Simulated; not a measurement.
Consider the ligand exchange at a B–N bond: `BN[SiH]1CN1` + `NCS` → `BNCS` + `N[SiH]1CN1`.

Calculated with an electronic-structure code (gas phase, PBE0-D4/def2-TZVP geometries, no zero-point term in ΔE). CBS: MP2 limit from def2 TZ/QZ plus the TZ coupled-cluster correction, frozen cores. Functionals use def2-TZVPP. One conformer a species, not always the lowest.

| level | ΔE (kcal/mol) |
| --- | --- |
| B2PLYP | -5.4 |
| r2SCAN | -5.6 |
| PBE0 | -5.3 |
| CCSD/def2-TZVPP | -4.8 |
| CCSD(T)/def2-TZVPP | -4.9 |
| MP2/def2-QZVPP | -5.3 |
| HF/CBS(def2) | -4.1 |
| MP2/CBS(def2) | -5.3 |

Problem. What does CCSD(T)/CBS give? (Estimate.)

Solution. Computed: -4.9 kcal/mol. The listed levels differ from it by -0.5, -0.7, -0.4, 0.1, 0.0, -0.4, 0.8, -0.4 kcal/mol.

Largest T1 diagnostic among the species: 0.013.

In def2-TZVPP, CCSD(T) changes the Hartree–Fock value by −0.8 kcal/mol (the triples alone add −0.1 kcal/mol) and MP2 changes it by −1.1 kcal/mol.

CCSD(T)/CBS has its own doubt, a few kJ/mol and more with outer-core shells, so smaller differences from it don't rank the levels.

Wall-clock times of runs on species here: PBE0-D4/def2-TZVP vibrational analysis (3 runs), 53 s to 2.9 min each. They ran on 2 threads of various Arm Neoverse and Intel Xeon processors. Shared hosts; development build.
